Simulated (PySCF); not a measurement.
**Calculated NMR parameters of CC(C)O[SiH2]O[SiH2]F**

```
Formula                               : C3H11FO2Si2
SMILES                                : CC(C)O[SiH2]O[SiH2]F
Point group of the computed structure : C1
Degrees of unsaturation               : 0
Carbon signals                        : 2
Proton signals                        : 4
```

Structure with atom numbers: `[CH3:1][CH:2]([CH3:3])[O:4][SiH2:5][O:6][SiH2:7][F:8]`; H(Xn) means a hydrogen on atom n.

Level of theory: geometry from GFN2-xTB, shielding tensors at PBE0/pcSseg-1 (GIAO), in PySCF 2.14.0 with density-fitted response routines (non-relativistic Hamiltonian, rapidly exchanging positions averaged, one conformer, gas phase).

δ = σ(ref) − σ, references computed at the same level: 1H (σ = 31.72 ppm) and 13C (σ = 186.93 ppm) and 29Si (σ = 349.16 ppm) against TMS; 19F (σ = 170.95 ppm) vs CFCl3; 17O (σ = 336.08 ppm) against H2O.

```tsv
carbon	δC, type	δH (multiplicity)	HMBC from (2–3 bonds)	span of the C tensor (ppm)
C1/C3	28.3, CH3	1.30 (d)	H(C2), H(C1)/H(C3)	44
C2	68.8, CH	4.44 (sept)	H(Si5), H(C1)/H(C3)	67
```

Other nuclei:
```tsv
atoms	nucleus	environment	δ (ppm)	σ (ppm)
H(Si5)	1H	hydrogen on a silicon bonded to 2 O	5.14	26.57
H(Si7)	1H	hydrogen on a silicon bonded to F, O	4.97	26.75
F8	19F	fluorine bonded to Si	-163.3	334.3
Si7	29Si	silicon bonded to F, O, 2 H	-35.5	384.7
Si5	29Si	silicon bonded to 2 O, 2 H	-46.9	396.1
O4	17O	oxygen bonded to C, Si	81.6	254.5
O6	17O	oxygen bonded to 2 Si	80.8	255.2
```

Carbon types of the structure: 1 × CH, 2 × CH3, leaving 4 H on heteroatoms. δC 68.8: sp3 CH bonded to O; pulled downfield by the heteroatom. δC 28.3: methyl carbon; saturated and bonded to C and H only. δH 5.14: hydrogen on a silicon bonded to 2 O. δH 4.97: hydrogen on a silicon bonded to F, O. δH 4.44: hydrogen on an sp3 CH bonded to O; its carbon carries O, which withdraws density.

Splittings by 19F in the carbon and heteronuclear signals aren't shown, as no couplings were computed. Shifts are as computed. Against solution values, carbons near 30 ppm lie about +3 ppm off and those near 130 ppm about +5 ppm. Of 1211 compounds with measured shifts, 218 miss one by over three times the rms of a fit or turn the order of signals round; such compounds aren't used in these exercises. Unscaled 19F shifts against computed CFCl3 carry errors that often reach 10 to 50 ppm. Experimental scales use liquid or dissolved standards, which lie at an offset from isolated H2O (liquid H2O: subtract about 36 ppm). No couplings were computed; multiplicities are counted from neighbouring protons, with m where these are inequivalent, close in shift, in a saturated or five-membered ring or joined by F or P, and br s for small geminal =CH2 splittings.

The PBE0/pcSseg-1 NMR shielding run behind this (19 atoms in its input) took 40 s of wall time on one thread of Arm Neoverse V1, with a peak memory of 0.92 GiB. The host was shared with other jobs, which can slow a run.
